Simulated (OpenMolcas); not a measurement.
CH2BCl2F (SMILES FB(Cl)CCl): methods side by side

CH2BCl2F: 7 atoms, total charge 0, spin state singlet. SMILES: `FB(Cl)CCl`. Geometry: relaxed at PBE0-D4/def2-TZVP. This is one conformer, not always the lowest.

```xyz
7

F     1.4494   -0.7682    1.0187
B     0.3549   -0.7469    0.2901
Cl   -0.2485   -2.2637   -0.3335
C    -0.3567    0.6161   -0.0212
Cl    0.4847    1.2038   -1.4934
H    -0.2096    1.3643    0.7569
H    -1.4130    0.5266   -0.2633
```

Each level gives the energy change with the C4–H7 bond stretched from 1.087 to 1.414 Å (eV). The values are calculated.

```
                                            level                   kind     program  value (eV)  less CCSD(T)/6-31G*  CPU time (all runs)
   HF/6-31G* (spherical functions) (unrestricted)           Hartree–Fock  OpenMolcas        1.21                +0.23                 18 s
    PBE/6-31G* (spherical functions) (restricted)                    GGA  OpenMolcas        0.91                -0.07                 54 s
  M06-L/6-31G* (spherical functions) (restricted)               meta-GGA  OpenMolcas        1.01                +0.03                 71 s
 r2SCAN/6-31G* (spherical functions) (restricted)               meta-GGA  OpenMolcas        0.99                +0.01                 71 s
  BHLYP/6-31G* (spherical functions) (restricted)          global hybrid  OpenMolcas        1.13                +0.15                 51 s
  B3LYP/6-31G* (Cartesian functions) (restricted)          global hybrid  OpenMolcas        1.00                +0.02                 57 s
    MP2/6-31G* (spherical functions) (restricted)    perturbation theory  OpenMolcas        1.06                +0.08                 14 s
CCSD(T)/6-31G* (spherical functions) (restricted)  coupled cluster or CI  OpenMolcas        0.98                 0.00                2 min
```

Differences are taken from CCSD(T)/6-31G* (spherical functions) (restricted) for orientation; it has basis-set and higher-order errors of its own. The first shape isn't each level's own minimum. The values span 0.91 to 1.21 eV. CPU times are rough (shared hosts, several kinds of processor): they show what a rung costs within a factor of a few.

Timing: 16 timed runs behind this (inputs of 7 atoms) took 6 to 65 s of wall time each (median 29 s), on one thread of Arm Neoverse V1 or Intel Xeon Platinum 8259CL (Skylake/Cascade Lake). Launch command of the longest: `pymolcas run.inp > run.log`. The machines were shared with other jobs.
